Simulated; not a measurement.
Input:

Input:
```yaml
crystal:
  periodic: [false, false, false]
  atoms:
    - {symbol: Be, position_ang: [0.59947648, 0.34207276, 0.68495697]}
    - {symbol: Cl, position_ang: [0.64173071, 0.03402639, -1.26322428]}
    - {symbol: Cl, position_ang: [-1.22631827, -0.38511551, 0.51623226]}
basis:
  gaussian:
    orbitals: def2-TZVP
hamiltonian:
  xc: b3lyp
  dispersion: d3bj
magnetization: {spin_polarized: true, initial_magnetization: 2}
relax: {f_tol: 0.002, max_steps: 150}
```

Task: What final total energy does it print?

Result: -935.18620 Eh (B3LYP-D3(BJ)/def2-TZVP) for the relaxed, bent triplet of BeCl2 (⟨S²⟩ = 2.004). This is an excited state; the ground state is the linear singlet. The basis has 93 functions.
